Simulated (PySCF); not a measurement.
Species: C3H3FO3.
Atom-mapped SMILES: `[O:1]=[C:2]1[O:3][CH2:4][C@H:5]([F:6])[O:7]1` (hydrogens: H8, H9 on C4; H10 on C5)

Method used: core-valence-separated Tamm–Dancoff BHandHLYP/aug-pcX-1 (pcseg-1 on H) in PySCF, non-relativistic, gas phase, PBE0-D3(BJ)/def2-SVP geometry.

Computed carbon K-edge spectrum, Gaussian lines of 0.4 eV full width, highest printed point 100; it ends one width below the last computed root. The energies are unshifted.

| photon energy (eV) | absorption |
| --- | --- |
| 286.4 | 1 |
| 286.5 | 3 |
| 286.6 | 11 |
| 286.7 | 31 |
| 286.8 | 62 |
| 286.9 | 92 |
| 287.0 | 100 |
| 287.1 | 82 |
| 287.2 | 51 |
| 287.3 | 25 |
| 287.4 | 12 |
| 287.5 | 10 |
| 287.6 | 13 |
| 287.7 | 15 |
| 287.8 | 14 |
| 287.9 | 13 |
| 288.0 | 17 |
| 288.1 | 25 |
| 288.2 | 28 |
| 288.3 | 23 |
| 288.4 | 13 |
| 288.5 | 5 |
| 288.6 | 2 |
| 288.7 | 2 |
| 288.8 | 5 |
| 288.9 | 16 |
| 289.0 | 34 |
| 289.1 | 53 |
| 289.2 | 61 |
| 289.3 | 57 |
| 289.4 | 52 |
| 289.5 | 49 |
| 289.6 | 42 |
| 289.7 | 29 |
| 289.8 | 17 |
| 289.9 | 12 |
| 290.0 | 15 |
| 290.1 | 22 |
| 290.2 | 29 |
| 290.3 | 33 |
| 290.4 | 31 |
| 290.5 | 25 |
| 290.6 | 21 |
| 290.7 | 19 |
| 290.8 | 17 |

**Question.** Where are the maxima, and which lines make them up?

**Answer.** 5 maxima:
- 287.0 eV: C2 (carbonate carbon), 286.93 eV, f = 0.095, 1s→π*, 70 % of the height at the exact maximum; C4 (sp3 carbon bound to oxygen), 287.09 eV, f = 0.048, 30 % of the height at the exact maximum
- 287.7 eV: C4 (sp3 carbon bound to oxygen), 287.70 eV, f = 0.019, 97 % of the height at the exact maximum
- 288.2 eV: C4 (sp3 carbon bound to oxygen), 288.19 eV, f = 0.036, 99 % of the height at the exact maximum
- 289.2 eV: C5 (sp3 C–F carbon), 289.16 eV, f = 0.064, 78 % of the height at the exact maximum
- 290.3 eV: C5 (sp3 C–F carbon), 290.30 eV, f = 0.034, 79 % of the height at the exact maximum

Further lines of some strength in the range: C4, 289.24 eV, f = 0.009; C5, 289.53 eV, f = 0.048; C4, 290.08 eV, f = 0.010; C4, 290.53 eV, f = 0.011; C4, 290.80 eV, f = 0.018.

Roots within 0.03 eV on the same or equivalent atoms count as one line; shares under 12 % aren't listed.

Vibrational structure and lifetime widths aren't in the curve. The ionisation threshold wasn't computed; near and above it a finite basis only mimics Rydberg series and continuum.

One conformer stands for the species.

The PySCF run behind this (10 atoms in its input) needed 54 s (wall time) on one thread (processor not recorded).
